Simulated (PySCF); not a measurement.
CBr3, charge +1, singlet, at a GFN2-xTB geometry (a state made from the parent by changing its charge). Base run: DF-PBE/pcseg-1 (PySCF).

Here is a job for PySCF.
```python
from pyscf import gto, scf, dft

mol = gto.M(
    atom='''
Br   -0.89420503    1.58532861    0.04894498
C     0.00008981   -0.00042773    0.01522418
Br   -0.92646503   -1.56696295   -0.03942971
Br    1.82065466   -0.01829233   -0.01212513
''',
    basis='pcseg-1',
    charge=1,
    verbose=4,
    symmetry=True,
)

mf = dft.RKS(mol)
mf.xc = 'pbe'
mf = mf.density_fit(auxbasis='def2-universal-jkfit')
mf.kernel()
mf.analyze()
```

The base run was repeated with changes; each row names its change, and settings that it needs were set with it.

```tsv
change	ΔE vs base (mEh)	point group used	SCF cycles	outcome
base	0.000	Cs	9	converged
symmetry = off	0.000	C1	9	converged
irrep_nelec = A':62 A":48	-	-	50	not converged
irrep_nelec = A':66 A":44	-	-	50	not converged
```
